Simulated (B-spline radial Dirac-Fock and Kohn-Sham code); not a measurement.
# The Cu-like isoelectronic sequence (29 electrons), Z = 97 to 110

Model: Dirac-Fock energy differences between relaxed states, corrected for Breit and QED terms. Program: a radial finite-basis atomic code. Binding energies in eV, tabulated ground configurations ([Ar] 3d10 4s1 throughout). Electron correlation is not included.

| ion | 2p1/2 | 2p3/2 | 3p1/2 | outermost level | NIST ionisation energy |
| --- | --- | --- | --- | --- | --- |
| Bk⁶⁸⁺ | 28909.3 | 23943.0 | 10415.1 | 5362.7 (4s) | 5360 ± 50 |
| Cf⁶⁹⁺ | 29763.7 | 24529.6 | 10732.5 | 5525.1 (4s) | 5520 ± 50 |
| Es⁷⁰⁺ | ? | ? | ? | ? | ? |
| Fm⁷¹⁺ | 31535.7 | 25725.3 | 11388.8 | 5859.9 (4s) | 5860 ± 60 |
| Md⁷²⁺ | 32454.6 | 26334.5 | 11728.1 | 6032.5 (4s) | 6030 ± 70 |
| No⁷³⁺ | 33396.6 | 26951.2 | 12075.0 | 6208.6 (4s) | 6210 ± 90 |
| Lr⁷⁴⁺ | 34362.3 | 27575.5 | 12429.9 | 6388.2 (4s) | 6390 ± 90 |
| Rf⁷⁵⁺ | 35352.9 | 28207.4 | 12792.9 | 6571.5 (4s) | 6570 ± 100 |
| Db⁷⁶⁺ | 36369.2 | 28846.8 | 13164.5 | 6758.6 (4s) | 6760 ± 110 |
| Sg⁷⁷⁺ | 37412.3 | 29493.8 | 13544.7 | 6949.6 (4s) | 6950 ± 120 |
| Bh⁷⁸⁺ | 38483.2 | 30148.5 | 13934.0 | 7144.6 (4s) | 7140 ± 120 |
| Hs⁷⁹⁺ | 39583.3 | 30810.7 | 14332.6 | 7343.6 (4s) | 7340 ± 140 |
| Mt⁸⁰⁺ | 40713.4 | 31480.7 | 14740.8 | 7546.7 (4s) | 7550 ± 150 |
| Ds⁸¹⁺ | 41875.1 | 32158.3 | 15159.1 | 7754.0 (4s) | 7750 ± 160 |

Question: Fill in the row of Es⁷⁰⁺.

Answer: 2p1/2 30639.0, 2p3/2 25123.7, 3p1/2 11057.0, outermost 5690.9 (4s), NIST 5690 ± 60 eV.

NIST's values are for the lowest levels; a dash marks a value that is missing or belongs to another shell. Their kind here: theoretical. 

Values without a named source are computed, but for edge energies of neutral atoms, which are taken from tables.
